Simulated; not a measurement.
Results of a calculation; reference values are marked as such.
Co6+, 21 electrons, occupied as [Ne] 3s1 3p6 3d4 (not the ground configuration). Code: a radial shooting solver on a logarithmic mesh with Libxc functionals. Model: scalar-relativistic Kohn-Sham, PBEsol, spin-polarised, spherical densities, finite nucleus; open shells are filled with parallel spins first; Fermi nuclear charge, rms radius 3.7875 fm.

Unscreened Slater integrals over Kohn-Sham orbitals (eV). They are taken over the spin-up orbitals.

integral,value
"F0(3d,3d)",31.766
"F2(3d,3d)",15.531
"F4(3d,3d)",9.8426
"F0(3d,3p)",31.917
"F2(3d,3p)",15.587
"G1(3d,3p)",18.847
"G3(3d,3p)",11.776
"F0(3d,3s)",32.305
"G2(3d,3s)",14.537
"F0(3d,2p)",42.445
"F2(3d,2p)",9.3060
"G1(3d,2p)",7.2798
"G3(3d,2p)",4.1433
"F0(3p,3p)",32.368
"F2(3p,3p)",16.353
"F0(3p,3s)",32.731
"G1(3p,3s)",21.755
"F0(3p,2p)",43.643
"F2(3p,2p)",9.1596
"G0(3p,2p)",3.6157
"G2(3p,2p)",3.8101
"F0(3s,3s)",33.138
"F0(3s,2p)",43.906
"G1(3s,2p)",3.7951
"F0(2p,2p)",110.38
"F2(2p,2p)",51.994

Derived for the open shells (J is the average intra-shell exchange parameter used in DFT+U). 3d: Racah B = F2/49 - 5 F4/441 = 0.2054 eV, C = 35 F4/441 = 0.7812 eV, C/B = 3.80, F4/F2 = 0.634, J = (F2 + F4)/14 = 1.812 eV.

Timing: the calculation behind this took 0.1 s (wall time) on one thread (processor not recorded).
